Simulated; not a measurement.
The numbers below are computed, except where a source is named.
Pr3+, 56 electrons, occupied as [Xe] 4f1 5f1 (not the ground configuration).

Level of theory: scalar-relativistic Kohn-Sham, exchange-only PBE, spin-polarised, spherical densities, point nucleus; open shells are filled with parallel spins first (spin-orbit coupling, left out, can overturn this in heavy ions) (a radial shooting solver on a logarithmic mesh with Libxc functionals).

Energy parts (Ry):
| part | energy |
|---|---|
| total | -18463.8874 |
| kinetic | 19618.0994 |
| electron-nucleus | -44635.7203 |
| Hartree | 6975.7906 |
| exchange | -422.0571 |

Orbitals (lengths in bohr, moments of r in powers of bohr; r(max) is where P^2 peaks):
orbital  occ.  eigenvalue (Ry)   <1/r>   r(max)
1s down     1        -3076.677   64.70  0.01541
1s up       1        -3076.677   64.70  0.01541
2s up       1        -497.6049   14.93  0.08725
2s down     1        -497.6048   14.93  0.08725
2p down     3        -445.5461   14.11  0.07028
2p up       3        -445.5461   14.11  0.07028
3s up       1        -109.9469   5.429   0.2491
3s down     1        -109.9215   5.430   0.2491
3p up       3        -93.46424   5.135   0.2439
3p down     3        -93.43896   5.136   0.2439
3d up       5        -70.32143   4.872   0.2006
3d down     5        -70.30184   4.873   0.2006
4s up       1        -24.38494   2.278   0.5779
4s down     1        -24.31382   2.278   0.5778
4p up       3        -18.97097   2.103   0.6028
4p down     3        -18.89959   2.103   0.6027
4d up       5        -11.21981   1.845   0.6319
4d down     5        -11.14851   1.845   0.6318
5s up       1         -5.35018  0.9290    1.312
5s down     1         -5.30568  0.9267    1.315
5p up       3         -3.91327  0.8094    1.460
5p down     3         -3.87328  0.8082    1.462
4f up       1         -2.96190   1.359   0.6606
4f down     0         -2.89549   1.355   0.6607
5d up       0         -2.08308  0.5950    1.857
5d down     0         -2.03947  0.5997    1.853
6s up       0         -1.77282  0.3998    3.000
6s down     0         -1.69371  0.4101    2.970
6p up       0         -1.40721  0.3441    3.500
5f up       1         -0.86553  0.2958    3.778
6f up       0         -0.50464  0.1796    8.012

The highest occupied level is 5f up at -11.776 eV. The configuration is held as typed, so some empty levels lie below it. The density falls to 0.001 e/bohr^3 at r = 4.50 bohr. Summed over all electrons, <r^2> = 54.97 bohr^2, which gives a Langevin (diamagnetic) susceptibility term of -43.5 x 10^-6 cm^3/mol. Spin moment in Bohr magnetons: 2.

Cost: the calculation behind this needed 0.28 s on one thread (processor not recorded).
